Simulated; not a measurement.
Consider the formal hydrolysis of the In–C bond: `OC[CH2][InH2]` + H₂O → `[OH][InH2]` + `CCO`.

Gas-phase electronic energies from the program, PBE0-D4/def2-TZVP geometries. CCSD(T)/CBS adds triple-zeta CCSD(T) − MP2 to the extrapolated MP2 energy (def2 sets, frozen cores). This one scheme is used for every species. Elements past krypton have def2 core potentials. For In outer-core shells are correlated without core-valence functions, which leaves a few kJ/mol of doubt a bond. One conformer a species, not always the lowest. Close contacts that the SMILES don't draw, and that count in the energies: In···O 2.48 Å in `OC[CH2][InH2]`.

| species | HF/def2-QZVPP energy (Eh) |
| --- | --- |
| `OC[CH2][InH2]` | -343.91430 |
| H₂O | -76.06663 |
| `[OH][InH2]` | -265.84918 |
| `CCO` | -154.15646 |

(1) Work out ΔE.

Largest T1 diagnostic among the species: 0.017.

Results:

(1) ΔE = (-265.84918) + (-154.15646) − (-343.91430) − (-76.06663) = -0.02471 Eh = -15.5 kcal/mol. CCSD(T)/CBS gives -9.0 kcal/mol.

From r2SCAN to r2SCAN0 (25 % exact exchange), in def2-TZVPP and without D4, ΔE moves by +1.1 kcal/mol. Leaving LDA and LC-ωPBE aside and taking each functional with its dispersion term where it has one, the values, not all of them listed here, spread over 3.7 kcal/mol, from BLYP-D4 to PBE-QIDH. LDA lies +3.9 kcal/mol from PBE without D4.

Wall times of runs on species here (3 to 11 atoms): BLYP-D4/def2-TZVPP single point (4 runs), 0.2 to 2.4 s each; LC-wPBE/def2-TZVPP single point (2 runs), 1 to 2.5 s each; MP2/def2-QZVPP single point (2 runs), 15 to 20 s each; PBE0-D4/def2-TZVP vibrational analysis (4 runs), 0.8 s to 2.3 min each. They ran on 2 to 4 threads of AMD EPYC 7R13 or Arm Neoverse V2 (where recorded). Some hosts were shared, and the program was a development build.
